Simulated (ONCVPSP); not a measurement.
**I: ONCV pseudisation with PBE, scalar-relativistic reference atom.**

```json
{
  "Element": "iodine (I)",
  "Generator": "ONCVPSP 4.0.1",
  "Type": "optimised norm-conserving Vanderbilt (ONCV)",
  "Functional": "PBE",
  "Relativity": "scalar-relativistic",
  "Frozen core": "[Kr]",
  "Valence charge": "17",
  "Reference configuration": "4d10 5s2 5p5",
  "Partial waves": "5s: rc 1.45 bohr, ncon 4, nbas 8, qcut 5.5 1/bohr, 2 projectors, debl 1.8 Ha; 5p: rc 2.15 bohr, ncon 4, nbas 7, qcut 3.2 1/bohr, 2 projectors, debl 2.3 Ha; 4d: rc 0.90 bohr, ncon 4, nbas 7, qcut 10.4 1/bohr, 2 projectors, debl 0.7 Ha",
  "Local potential": "polynomial inside 0.70 bohr (lpopt 3, dvloc0 0 Ha)",
  "Core correction": "Teter function fitted to the true core (icmod 2), fcfact 0.6"
}
```

All-electron outer shells of the reference configuration (PBE, scalar-relativistic, ld1.x):

| shell | level (eV) | outermost node (bohr) | outermost maximum (bohr) |
| --- | --- | --- | --- |
| 4s | -180.60 | 0.37 | 0.68 |
| 4p | -127.57 | 0.37 | 0.72 |
| 4d | -50.28 | 0.35 | 0.78 |
| 5s | -17.41 | 0.88 | 1.70 |
| 5p | -7.09 | 0.96 | 2.02 |

(1) Does this generation succeed?

## Answers

(1) No. ONCVPSP 4.0.1 stopped with "ERROR pspot: first pseudo wave function has node, program will stop": the optimised pseudo-wave of the first projector has a node, so the radial equation cannot be inverted for a potential. It happened in the s channel.

The ONCVPSP run behind this lasted 0.26 s of wall time on one thread (processor not recorded).
